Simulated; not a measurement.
Problem. Name a neutral molecule of B, C, F, N and H with LUMO energy (PBE/def2-TZVPP) between -0.75 and -0.45 eV and zero-point energy (PBE0-D4/def2-TZVP) between 99 and 115 kJ/mol (PBE0-D4/def2-TZVP geometry).

Solution. `FB1NC1F` (-0.45 eV, 108.7 kJ/mol). Other molecules can fit too; these were computed, each in one conformer that needn't be the lowest.

Wall times of runs on this molecule (7 atoms): PBE0-D4/def2-TZVPP single point, 2.6 s; PBE0-D4/def2-TZVP vibrational analysis, 89 s. They ran on 2 threads of Arm Neoverse V1. The hosts were shared, and the program was a development build.
